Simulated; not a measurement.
Consider the hydrogenolysis of a C–C bond: `FC/C(F)=C\C(F)(F)F` + H₂ → `F/C=C/C(F)(F)F` + `CF`.

Gas-phase electronic energies from the program, PBE0-D4/def2-TZVP geometries. CCSD(T)/CBS is the MP2 limit (def2-TZVPP, def2-QZVPP) plus CCSD(T) − MP2 in def2-TZVPP, frozen cores. This one scheme is used for every species. Double bonds are as drawn, so ΔE can hold a change between cis and trans. Functionals use def2-TZVPP. Each species was taken in one conformer, which may not be the lowest.

| species | revPBE energy (Eh) |
| --- | --- |
| `FC/C(F)=C\C(F)(F)F` | -653.48661 |
| H₂ | -1.17659 |
| `F/C=C/C(F)(F)F` | -514.92923 |
| `CF` | -139.75613 |

Work out ΔE.

ΔE = (-514.92923) + (-139.75613) − (-653.48661) − (-1.17659) = -0.02216 Eh = -0.60 eV. CCSD(T)/CBS gives -0.54 eV.

Largest T1 diagnostic among the species: 0.012.

From r2SCAN to r2SCAN0 (25 % exact exchange), in def2-TZVPP and without D4, ΔE moves by −0.05 eV. In def2-TZVPP, CCSD(T) changes the Hartree–Fock value by +0.27 eV (the triples alone add +0.06 eV) and MP2 changes it by +0.30 eV.

Wall times of runs on species here: PBE0-D4/def2-TZVP vibrational analysis (4 runs), 0.15 s to 1.9 min each. They ran on 2 threads of AMD EPYC 7R13 (where recorded), plus one NVIDIA H100 GPU for 2 of the runs. Some shared hosts and GPUs; development build.
